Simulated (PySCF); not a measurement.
Positional isomers: norbornane formyl+boryl. Isolated molecules, 0 K electronic values unless said otherwise. One relaxed conformer stands for each flexible species; it need not be the lowest. Strings in code marks are SMILES.

Method: PySCF with PBE0-D4/def2-TZVP // PBE0-D4/def2-SVP. All candidates: neutral, multiplicity 1. Delta-SCF ions had no search for a lower state. Excitations are Tamm–Dancoff values on a coarser integration grid. The basis has no diffuse functions, so Rydberg states are missing or too high.

```yaml
T1 excitation (TDA): 3.62 eV
vertical ionisation energy (Delta-SCF): 9.31 eV
HOMO: -7.27 eV
```

Problem. Which member has these values?
(A) `B[C@@H]1C[C@H]2CC[C@@H]1[C@H]2C=O`
(B) `B[C@@H]1[C@H]2CC[C@]1(C=O)CC2`
(C) `B[C@@]1(C=O)C[C@@H]2CC[C@H]1C2`
(D) `B[C@@]12CC[C@@H](C1)[C@@H](C=O)C2`

Solution. B, `B[C@@H]1[C@H]2CC[C@]1(C=O)CC2`. The others give `B[C@@]1(C=O)C[C@@H]2CC[C@H]1C2`: 3.79 eV, 9.23 eV, -7.23 eV; `B[C@@H]1C[C@H]2CC[C@@H]1[C@H]2C=O`: 3.75 eV, 9.59 eV, -7.67 eV; `B[C@@]12CC[C@@H](C1)[C@@H](C=O)C2`: 3.71 eV, 9.41 eV, -7.43 eV
